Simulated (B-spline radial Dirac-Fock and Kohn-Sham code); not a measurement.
**Characteristic X-ray lines: Po⁶⁺**

System: polonium as Po⁶⁺ in the configuration [Xe] 4f14 5d10.

The run's input, task.json:

```json
{"items": [{
  "Z": 84,
  "q": 6,
  "cfg": [[1, 0, 2], [2, 0, 2], [2, 1, 6], [3, 0, 2], [3, 1, 6], [3, 2, 10], [4, 0, 2], [4, 1, 6], [4, 2, 10], [4, 3, 14], [5, 0, 2], [5, 1, 6], [5, 2, 10]],
  "A": 209,
  "rrms": 5.5628,
  "do": ["binding"]
}]}
```

Launch: `python xray_run.py task.json out`

Method: Dirac-Fock ΔSCF + Breit + QED. Computed with an atomic code on a B-spline grid. A line energy is the difference of two single-hole energies; the list is a selection of electric-dipole transitions between resolved j subshells. No correlation.

```tsv
line	energy (eV)	wavelength (Å)
Kβ2' (K-N3)	92375.3	0.13422
Kβ2'' (K-N2)	92237.6	0.13442
Kβ1 (K-M3)	89797.3	0.13807
Kβ3 (K-M2)	89246.3	0.13892
Kα1 (K-L3)	79285.6	0.15638
Kα2 (K-L2)	76857.4	0.16132
Lγ4 (L1-O3)	16830.0	0.73668
Lγ3 (L1-N3)	16214.0	0.76467
Lγ6 (L2-O4)	16208.0	0.76496
Lγ2 (L1-N2)	16076.2	0.77123
Lγ1 (L2-N4)	15739.4	0.78773
Lγ5 (L2-N1)	15243.7	0.81334
Lβ5 (L3-O5)	13783.4	0.89952
Lβ3 (L1-M3)	13636.0	0.90924
Lβ7 (L3-O1)	13628.8	0.90972
Lβ1 (L2-M4)	13443.1	0.92229
Lβ2 (L3-N5)	13336.9	0.92963
Lβ15 (L3-N4)	13311.2	0.93143
Lβ4 (L1-M2)	13084.9	0.94753
Lβ6 (L3-N1)	12815.6	0.96745
Lη (L2-M1)	12077.1	1.0266
Lα1 (L3-M5)	11129.4	1.1140
Lα2 (L3-M4)	11014.9	1.1256
Lℓ (L3-M1)	9649.0	1.2849
Mγ (M3-N5)	2825.2	4.3885
Mβ (M4-N6)	2612.5	4.7458
Mα1 (M5-N7)	2503.8	4.9519
Mα2 (M5-N6)	2498.0	4.9633
Mζ1 (M5-N3)	1960.3	6.3247
Mζ2 (M4-N2)	1937.1	6.4006
```
